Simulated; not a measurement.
Species: the thorium ion Th3+. Configuration: [Rn] 5f1. All-electron calculation, scalar-relativistic Kohn-Sham, exchange-only LDA, spin-unpolarised, spherical densities, finite nucleus; Fermi nuclear charge, rms radius 5.7848 fm. Program: a radial shooting solver on a logarithmic mesh with Libxc functionals.

Unscreened Slater integrals over Kohn-Sham orbitals (hartree).

| integral | value |
|---|---|
| F0(5f,5f) | 0.57273 |
| F2(5f,5f) | 0.27978 |
| F4(5f,5f) | 0.17992 |
| F6(5f,5f) | 0.13098 |
| F0(5f,6p) | 0.51183 |
| F2(5f,6p) | 0.24467 |
| G2(5f,6p) | 0.18746 |
| G4(5f,6p) | 0.13445 |
| F0(5f,6s) | 0.57427 |
| G3(5f,6s) | 0.19962 |
| F0(5f,5d) | 0.69970 |
| F2(5f,5d) | 0.30917 |
| F4(5f,5d) | 0.19249 |
| G1(5f,5d) | 0.34916 |
| G3(5f,5d) | 0.21373 |
| G5(5f,5d) | 0.15169 |
| F0(6p,6p) | 0.47932 |
| F2(6p,6p) | 0.26300 |
| F0(6p,6s) | 0.52101 |
| G1(6p,6s) | 0.32735 |
| F0(6p,5d) | 0.58317 |
| F2(6p,5d) | 0.19646 |
| G1(6p,5d) | 0.060764 |
| G3(6p,5d) | 0.057321 |
| F0(6s,6s) | 0.58208 |
| F0(6s,5d) | 0.68424 |
| G2(6s,5d) | 0.12279 |
| F0(5d,5d) | 0.96364 |
| F2(5d,5d) | 0.51067 |
| F4(5d,5d) | 0.34705 |

Derived for the open shells (J is the average intra-shell exchange parameter used in DFT+U). 5f: F4/F2 = 0.643, F6/F2 = 0.468, J = (286 F2 + 195 F4 + 250 F6)/6435 = 0.02298 hartree.

Cost: the run behind this took 1.2 s on one thread (processor not recorded).
